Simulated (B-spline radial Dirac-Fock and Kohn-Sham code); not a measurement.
# Bk: non-radiative channels of the 3d3/2 vacancy

System: the Bk atom, configuration 1s2 2s2 2p6 3s2 3p6 3d10 4s2 4p6 4d10 4f14 5s2 5p6 5d10 5f7 6s2 6p6 6d2 7s2 (not the ground configuration).

Model: a relativistic independent-particle model: LDA orbitals of the hole state, radiative multipoles to third order, Auger rates from the Coulomb interaction with a continuum orbital, Dirac-Fock energies. Program: a radial B-spline solver. Kinetic energies are configuration averages from the vacuum level; the two-hole energies are estimated from single-hole states.

```csv
transition,kinetic energy (eV),width (meV),share (%)
M4-M5O4,55.80,203,4.9
M4-M5O6,194.5,114,2.8
M4-N1N4,1587.4,113,2.7
M4-N2N4,1778.7,102,2.5
M4-N1N6,2032.1,71.3,1.7
M4-N3N4,2089.1,191,4.6
M4-N2N6,2220.3,57.4,1.4
M4-N2N7,2233.4,33.1,0.8
M4-N4N4,2383.7,180,4.4
M4-N4N5,2440.0,350,8.5
M4-N4N6,2832.8,226,5.5
M4-N4N7,2844.2,264,6.4
M4-N5N6,2886.5,273,6.6
M4-N4O3,3109.0,46.4,1.1
M4-N4O4,3227.2,61.9,1.5
M4-N4O5,3238.9,70.7,1.7
M4-N6N6,3276.0,271,6.6
M4-N5O4,3283.2,47.6,1.2
M4-N6N7,3289.9,773,18.7
M4-N6O4,3673.8,34.1,0.8
M4-N6O5,3685.8,52.0,1.3
M4-N7O4,3688.4,32.3,0.8
M4-N6O7,3813.3,41.9,1.0
M4-N7O6,3826.4,33.8,0.8
```

The listed channels hold 88 % of the non-radiative rate. Summed by principal shells, of 4.13 eV in all: MNN 72.9 %, MNO 16.1 %, MMO 8.7 %, MOO 1.0 %, MNP 0.8 %, MMP 0.3 %.

Values without a named source are computed, but for edge energies of neutral atoms, which are taken from tables.
